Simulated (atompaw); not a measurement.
# Building the PAW (atompaw) potential for lead (PBE, scalar-relativistic).

atompaw 4.2.0.5 input, output lines left out:

```
Pb 82
GGA-PBE scalarrelativistic loggrid 2001 logderivrange -4 5 226
6 6 5 4 0 0
6 1 2
0 0 0
c
c
c
c
c
v
c
c
c
c
v
c
c
v
c
2
2.45 2.15 2.40 2.40
y
-0.55
n
y
0.1
n
y
-0.9
n
custom rrkj vanderbiltortho sinc
3 1 troulliermartins
2.45
1.60
2.45
2.45
2.00
2.45
```

(1) Is a potential produced?

Results:

(1) No. atompaw 4.2.0.5 stopped with "atompaw: The overlap operator has at least one negative eigenvalue!": the overlap operator built from these waves and projectors is not positive definite.

The atompaw run behind this lasted 17 s of wall time on one thread (processor not recorded).
